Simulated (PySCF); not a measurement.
In(F)2(OH)(OH2) (F2H3InO2), SMILES O.[OH][In]([F])[F] (of its parts, which are bonded in the computed structure), neutral, multiplicity 1.

Geometry optimised at B3LYP-D3(BJ)/def2-SVP. The def2 effective core potentials stand for the cores of In; spin–orbit coupling is left out. One conformer was computed; it need not be the lowest.

The numbers are results of B3LYP-D3(BJ)/def2-SVP (PySCF), not measurements.

Frequencies are harmonic and unscaled.

Question: Give all harmonic wavenumbers and intensities. (An estimate is asked for; the answer gives what the named calculation found.)

Answer: 
```tsv
mode	ν (cm⁻¹)	IR (km/mol)	Raman (Å⁴/amu)	depolarisation	moving atoms (share of kinetic energy)
1	68	4.6	0.9	0.75	O 69 %, F 15 %, H 11 %
2	106	5.6	0.8	0.74	F 47 %, O 26 %, In 18 %, H 9 %
3	109	29.0	1.7	0.74	O 50 %, F 33 %, In 10 %
4	122	12.7	1.0	0.75	F 67 %, O 17 %, In 14 %
5	187	109.4	0.2	0.57	F 55 %, O 23 %, In 16 %
6	210	43.2	0.7	0.69	H 90 %
7	306	28.0	0.8	0.16	O 76 %, H 12 %, In 10 %
8	355	94.0	1.5	0.74	H 94 %
9	546	189.0	1.0	0.39	H 83 %, O 14 %
10	561	18.0	14.0	0.03	F 79 %, O 15 %
11	596	54.3	9.5	0.24	F 47 %, O 38 %, In 12 %
12	626	87.9	2.7	0.68	F 43 %, O 35 %, In 20 %
13	758	157.5	3.4	0.68	H 88 %, O 8 %
14	843	71.4	1.2	0.73	H 93 %
15	1600	75.2	4.2	0.72	H 93 %
16	3584	137.4	38.7	0.08	H 95 %
17	3819	46.9	88.7	0.49	H 94 %
18	3820	133.8	84.2	0.10	H 94 %
```
